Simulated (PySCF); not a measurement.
Compounds:

A. SMILES [C@@H]1(C#N)CCC1=O
B. `InChI=1S/C7H16/c1-5-6-7(2,3)4/h5-6H2,1-4H3`
C. SMILES O=Cn1ccnc1
D. `C=Cc1cnoc1`

Spectrum 1. 13C{1H} NMR (computed): δ 162.9 (CH), 149.9 (CH), 131.3 (CH), 127.8 (C), 120.8 (CH2).

Spectrum 2. 13C{1H} NMR (computed): δ 160.9 (CH), 139.0 (CH), 138.9 (CH), 121.4 (CH).

Spectrum 3. 13C{1H} NMR (computed): δ 202.5 (C), 120.2 (C), 49.5 (CH2), 46.4 (CH), 17.9 (CH2).

Spectrum 4. 13C{1H} NMR (computed): δ 50.7 (CH2), 32.4 (C), 31.3 (CH3), 21.6 (CH2), 17.5 (CH3).

Equivalent nuclei averaged, no solvent model, one computed conformer, non-relativistic Hamiltonian. Geometry from GFN2-xTB; σ from GIAO-PBE0/pcSseg-1; PySCF 2.14.0 with density-fitted response routines.

Referencing at the same level of theory: 13C against TMS. Shifts are as computed. Against solution values, carbons near 30 ppm lie about +3 ppm off and those near 130 ppm about +5 ppm (rms about the fit 2.1 ppm; single classes can miss by 10 ppm). Of 1328 compounds with measured shifts, 309 miss one by over three times the rms of a fit or turn the order of signals round; such compounds aren't used in these exercises. Signals without a measured value on file couldn't be tested in this way; 1H shifts scatter by 0.2 ppm about their fit, and single ones miss by 0.5 ppm.

Match each spectrum to its structure.

## Answers

1–D, 2–C, 3–A, 4–B.

- Spectrum 1 (D): 5 13C signals; δC 149.9 is an aromatic CH next to a ring nitrogen; δC 131.3 is an alkene CH.
- Spectrum 2 (C): 4 13C signals; δC 160.9 is an amide carbonyl carbon; δC 139.0 is an aromatic CH between two ring heteroatoms.
- Spectrum 3 (A): 5 13C signals; δC 202.5 is a ketone carbonyl carbon; δC 120.2 is a nitrile carbon.
- Spectrum 4 (B): 5 13C signals; δC 50.7 is an sp3 CH2; δC 32.4 is a quaternary sp3 carbon.

Time and hardware: 4 timed runs behind this (PBE0/pcSseg-1 NMR shielding; inputs of 11 to 23 atoms) took 13 to 45 s of wall time each, on one thread of various AMD EPYC, Arm Neoverse and Intel Xeon processors. The hosts were shared with other jobs.
